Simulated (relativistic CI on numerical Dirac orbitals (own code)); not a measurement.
Electric-dipole transitions in Bh⁹⁵⁺

Method of calculation: Dirac-Coulomb-Breit CI, KLI orbitals optimised for each configuration, QED by a radiative potential, unscaled Slater integrals (own radial code, finite nucleus).

CI space (outside the closed core [Ne]): 3s2, 3s 3p, 3p2, 3s 3d, 3d2, 3p 3d, 3p 4s, 3s 4s, 3d 4s, 3s 4p, 3s 4d, 3s 4f, 3s 5s, 3s 5p, 4s2, 3s 5d, 3s 5f, 3s 5g, 3s 6s, 3s 6p, 3s 6d. Levels of other configurations are missing.

```
λ vac (nm)             Lower             Upper   A (s⁻¹)        gf  Branching (%)
   0.17541   3s 3p 3P°_2 [5]   3s 4d 3D_3 [46]  5.96e+14  1.92e+00           99.7
   0.17683   3s 3p 1P°_1 [6]   3s 4d 1D_2 [47]  5.32e+14  1.25e+00           88.7
   0.18162      3p2 1D_2 [7]  3s 4f 3F°_3 [49]  4.74e+14  1.64e+00           36.0
   0.18252    3s 3d 3D_1 [9]  3s 4f 3F°_2 [48]  1.07e+15  2.67e+00           81.4
   0.18345   3s 3d 3D_2 [10]  3s 4f 3F°_3 [49]  7.43e+14  2.62e+00           56.4
   0.19290   3s 3d 3D_3 [13]  3s 4f 3F°_4 [50]  1.23e+15  6.15e+00           99.4
   0.19345   3s 3d 1D_2 [14]  3s 4f 1F°_3 [51]  1.16e+15  4.57e+00           94.8
   0.21899   3s 3p 3P°_2 [5]   3s 4s 3S_1 [36]  3.22e+14  6.95e-01           66.2
   0.39482   3s 4d 3D_2 [45]  3s 5f 3F°_3 [69]  2.07e+14  3.38e+00           29.8
   0.41465   3s 4d 1D_2 [47]  3s 5f 1F°_3 [71]  2.10e+14  3.78e+00           32.5
   0.41471   3s 4d 3D_3 [46]  3s 5f 3F°_4 [70]  2.19e+14  5.09e+00           34.1
   0.42247  3s 4f 3F°_2 [48]   3s 5g 3G_3 [72]  3.43e+14  6.43e+00           89.5
   0.42306  3s 4f 3F°_3 [49]   3s 5g 3G_4 [73]  3.57e+14  8.63e+00           93.4
   0.43111  3s 4f 3F°_4 [50]   3s 5g 3G_5 [74]  3.63e+14  1.11e+01           97.4
   0.43228  3s 4f 1F°_3 [51]   3s 5g 1G_4 [75]  3.52e+14  8.87e+00           94.6
   0.45687   3s 3p 3P°_1 [3]   3s 3d 3D_2 [10]  1.43e+14  2.24e+00          100.0
   0.45726  3p 3d 3F°_2 [11]     3d2 3F_2 [23]  6.45e+13  1.01e+00           51.4
   0.45873   3s 3p 3P°_0 [2]    3s 3d 3D_1 [9]  5.88e+13  5.57e-01           81.3
   0.45931   3s 3p 3P°_2 [5]     3p2 3P_2 [17]  8.48e+13  1.34e+00           50.5
   0.46040      3p2 1D_2 [7]  3p 3d 3D°_2 [19]  7.18e+13  1.14e+00           49.0
   0.46072   3s 3d 3D_3 [13]  3p 3d 3D°_3 [27]  4.71e+13  1.05e+00           55.2
   0.46129      3p2 3P_0 [4]  3p 3d 3D°_1 [12]  8.45e+13  8.09e-01           99.8
   0.46173  3p 3d 3F°_3 [16]     3d2 1G_4 [31]  5.98e+13  1.72e+00           96.5
   0.46240      3s2 1S_0 [1]   3s 3p 1P°_1 [6]  1.14e+14  1.09e+00           99.9
   0.46554    3s 3d 3D_1 [9]  3p 3d 3D°_2 [19]  5.23e+13  8.50e-01           35.7
   0.46832  3p 3d 3D°_1 [12]     3d2 3F_2 [23]  6.08e+13  1.00e+00           48.5
   0.46860   3s 3d 3D_3 [13]  3p 3d 3F°_4 [25]  8.05e+13  2.39e+00           99.8
   0.46969   3s 3p 1P°_1 [6]     3p2 3P_2 [17]  8.27e+13  1.37e+00           49.3
   0.46977   3s 3d 3D_2 [10]  3p 3d 3F°_3 [20]  1.40e+14  3.23e+00           99.3
   0.47021   3s 3d 1D_2 [14]  3p 3d 1D°_2 [26]  6.49e+13  1.08e+00           75.4
```

Terms are leading LS components. Brackets give the number of a level in order of energy, since labels repeat. The list gives strong lines, with weight on those to low levels, without lines whose two gauges differ by over a factor of 2.5. Levels whose partners in the same complex of configurations lie outside the list can be far off, and so can their lines. Rates are taken at the computed energies, electric ones in the length gauge.

At this charge energies of transitions that change n are usually good to better than 1 %, and those within a shell (Δn = 0) to a few per cent.

LS names give the leading component of a level, which can be under half, so a name can repeat, a term be missing and a line seem to break the LS rules.

Timing: the run behind this took 0.95 s of wall time on one thread (processor not recorded).
